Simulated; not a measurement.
Input (wB97X-V/def2-TZVP):

Input:
```yaml
crystal:
  periodic: [false, false, false]
  atoms:
    - {symbol: Mo, position_ang: [0.03588077, 0.00549569, -0.01569460]}
    - {symbol: H, position_ang: [0.59486821, 1.34707647, -0.91156705]}
    - {symbol: H, position_ang: [-1.08243963, 0.38152883, 1.14278402]}
    - {symbol: H, position_ang: [0.70194908, -0.19917407, 1.51545109]}
    - {symbol: H, position_ang: [-1.57088985, -0.32611548, -0.22169543]}
    - {symbol: H, position_ang: [-0.15048024, -1.43413462, -0.86579930]}
basis:
  gaussian:
    orbitals: def2-TZVP
hamiltonian:
  xc: {name: wB97X-V}
magnetization: {spin_polarized: true, initial_magnetization: 1}
relax: {f_tol: 0.003, max_steps: 100}
```

End of the output:

```
integrals: 0.07 GiB planned
216 factors; integrals over basis functions are off by at most 8.2e-7 eV
mean field: 0.36 GiB planned
mean field evaluation 64: about -1932.6653 eV, gradient 6.6e-2 eV
mean field -1932.71267350 eV, -71.0258807114 hartree, gradient 2.0e-5 eV, S^2 0.756277; 1 other end points of the search recorded, 0 dependent functions left out
the calculation of the forces begins
reference -1932.71267093 eV, -71.0258806170 hartree; 10, 9 occupied and 60, 61 virtual orbitals, 560 factors
Total energy: -1932.71267093 eV, -71.0258806170 hartree
Atom 0 at     0.047042    -0.003807    -0.014865 Å, force    -0.000213     0.000366    -0.000114 eV/Å
Atom 1 at     0.584416     1.345010    -0.906754 Å, force    -0.000281     0.000525    -0.000172 eV/Å
Atom 2 at    -1.083521     0.370584     1.117136 Å, force     0.000186    -0.000013    -0.000432 eV/Å
Atom 3 at     0.696127    -0.192032     1.519984 Å, force     0.000101    -0.000376     0.000684 eV/Å
Atom 4 at    -1.555720    -0.313518    -0.201948 Å, force     0.000376     0.000263     0.000101 eV/Å
Atom 5 at    -0.159456    -1.431560    -0.870075 Å, force    -0.000169    -0.000766    -0.000068 eV/Å
Dipole moment:     0.234054     0.019480    -0.093888 e Å
```

The spin state was set by rule; other spins were not relaxed.
